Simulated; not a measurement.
Input (RPA@PBE/def2-TZVPP):

Input:
```yaml
crystal:
  periodic: [false, false, false]
  atoms:
    - {symbol: Bi, position_ang: [-0.12178988, -0.08764525, 0.18832819]}
    - {symbol: F, position_ang: [-0.32495132, 1.62226459, -0.87482024]}
    - {symbol: F, position_ang: [1.44812468, -0.81398062, -0.86198414]}
basis:
  gaussian:
    orbitals: def2-TZVPP
hamiltonian:
  xc: pbe
magnetization: {spin_polarized: true, initial_magnetization: 1}
correlation: {method: rpa, electrons: outside_noble_gas}
```

Output:

```
Functional definition: PBE
integrals: 0.08 GiB planned
887 factors; integrals over basis functions are off by at most 8.7e-4 eV
mean field: 0.32 GiB planned
mean field evaluation 1: about -11267.8506 eV, gradient 4.3e1 eV
mean field evaluation 2: about -11267.8638 eV, gradient 4.3e1 eV
mean field evaluation 4: about -11273.5628 eV, gradient 6.8e0 eV
mean field evaluation 8: about -11273.7746 eV, gradient 5.9e-2 eV
mean field evaluation 16: about -11273.7743 eV, gradient 3.6e-6 eV
mean field evaluation 32: about -11216.2526 eV, gradient 5.0e1 eV
mean field -11273.77432975 eV, -414.3035649797 hartree, gradient 3.9e-6 eV, S^2 0.751537; 0 other end points of the search recorded, 0 dependent functions left out
11 core orbitals not correlated, not the lowest: weight in the atoms' cores, before any rotation towards them, 0.502 or more for the frozen orbitals, at most 0.501 for the correlated occupied ones
reference -11224.90459485 eV, -412.5076353472 hartree; 10, 9 occupied and 91, 92 virtual orbitals, 887 factors
Total energy: -11249.87461570 eV, -413.4252666881 hartree
```

It need not be the lowest isomer of its formula.
